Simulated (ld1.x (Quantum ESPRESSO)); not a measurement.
Pseudopotential generation for Hg (Z = 80): PAW, PBE, scalar-relativistic.

Hg, PAW, made with ld1.x (Quantum ESPRESSO) 7.5 (PBE, scalar-relativistic). Core [Kr] 4d10 4f14, reference 5s2 5p6 5d10 6s1.5 6p0 (charge +0.5). Waves: 5s (bound): rcut 1.15, rcutus 1.40 bohr; 6s (bound): rcut 1.15, rcutus 1.40 bohr; 5p (bound): rcut 1.50, rcutus 2.00 bohr; 6p (bound, empty): rcut 1.50, rcutus 2.00 bohr; 5d (bound): rcut 1.90, rcutus 2.25 bohr; 5d channel at -0.1 Ry: rcut 1.90, rcutus 2.25 bohr. Local part: all-electron potential smoothed inside 1.10 bohr (lloc = -2). Core correction: a·sin(br)/r model core, default radius (ld1.x builds one for every PAW set, though the input has nlcc=.false.). Augmentation charge: GAUSS, radius 1.30 bohr.

All-electron outer shells of the reference configuration (PBE, scalar-relativistic, ld1.x):

```json
{"shell": "4d", "level (eV)": "-353.11", "outermost node (bohr)": "0.20", "outermost maximum (bohr)": "0.40"}
{"shell": "5s", "level (eV)": "-122.57", "outermost node (bohr)": "0.47", "outermost maximum (bohr)": "0.82"}
{"shell": "4f", "level (eV)": "-100.26", "outermost node (bohr)": "–", "outermost maximum (bohr)": "0.37"}
{"shell": "5p", "level (eV)": "-70.92", "outermost node (bohr)": "0.51", "outermost maximum (bohr)": "0.93"}
{"shell": "5d", "level (eV)": "-14.21", "outermost node (bohr)": "0.55", "outermost maximum (bohr)": "1.17"}
{"shell": "6s", "level (eV)": "-10.65", "outermost node (bohr)": "1.08", "outermost maximum (bohr)": "2.18"}
{"shell": "6p", "level (eV)": "-4.08", "outermost node (bohr)": "1.27", "outermost maximum (bohr)": "3.02"}
```

Is the overlap operator S = 1 + Σ q|β⟩⟨β| positive definite (Bessel basis up to 400 Ry)?

No: its lowest eigenvalue is -1.552, in the d channel, so the generalised eigenproblem breaks down once the basis is large enough.

Its largest configuration-test error is -114 meV (5s2 5p5 5d10 6s2 6p0). 1 of 7 tests not solved or not reliable. Not counted: 5s2 5p6 5d8 6s0 6p0 (solver errors, printed error -2346 eV).

The ghost test of this file was not conclusive. Its overlap operator is not positive definite in a basis up to 400 Ry (lowest eigenvalue d -1.55), so the file is unfit for use: the generalised eigenproblem breaks down once the basis is large enough, and its test numbers describe a broken file.

Timing: the calculation behind this took 2.2 s (wall time) on one thread (processor not recorded).
